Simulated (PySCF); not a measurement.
Here is a job for PySCF.
```python
from pyscf import gto, scf, mcscf, mrpt
import numpy

mol = gto.M(
    atom='''
B    -0.525087   -0.637867   -0.918824
H     0.417026   -1.215655   -1.361021
H    -1.480379   -1.299480   -0.649590
F    -0.874153    0.465775   -1.690887
C     1.131673    0.923020    0.296764
N    -0.040172    0.077783    0.505287
C     0.159450   -0.875488    1.587793
H     1.370396    1.504148    1.190899
H     1.979963    0.291536    0.038874
H     0.936126    1.594214   -0.536299
H    -0.832839    0.679447    0.720891
H     0.429760   -0.372048    2.519525
H     0.956956   -1.561529    1.306949
H    -0.749734   -1.452947    1.737523
''',
    basis='6-31g',
    charge=0,
    spin=0,
    verbose=4,
)

mf = scf.RHF(mol)
mf.kernel()
mc = mcscf.CASCI(mf, 3, 4)
mc.fix_spin_(ss=0.0)
mc.kernel()
occ = numpy.linalg.eigvalsh(mc.fcisolver.make_rdm1(mc.ci, mc.ncas, mc.nelecas))[::-1]
ss = mc.fcisolver.spin_square(mc.ci, mc.ncas, mc.nelecas)[0]
print('natural occupations', occ.round(4), ' <S^2>', round(ss, 4))
e2 = mrpt.NEVPT(mc).kernel()
print('E(NEVPT2) = %.10f' % (mc.e_tot + e2))
```

What is the computed nuclear repulsion energy (CASCI(4,3)+NEVPT2/6-31G (PySCF))?

192.0475 Eh

What is the computed SCF-reference HOMO-LUMO gap (CASCI(4,3)+NEVPT2/6-31G)?

16.26 eV

What is the computed number of basis functions (CASCI(4,3)+NEVPT2/6-31G)?

63

What is the computed SCF-reference Mulliken (on the basis functions themselves) charges in atom order (CASCI(4,3)+NEVPT2/6-31G)?

B1 0.74, H2 -0.19, H3 -0.19, F4 -0.54, C5 -0.28, N6 -0.85, C7 -0.27, H8 0.17, H9 0.20, H10 0.23, H11 0.40, H12 0.17, H13 0.20, H14 0.21

What natural occupations of the active orbitals does CASCI(4,3)+NEVPT2/6-31G give?

2.00, 2.00, 0.00

Estimate the total energy that CASCI(4,3)+NEVPT2/6-31G returns for this input.

-259.9841 Eh
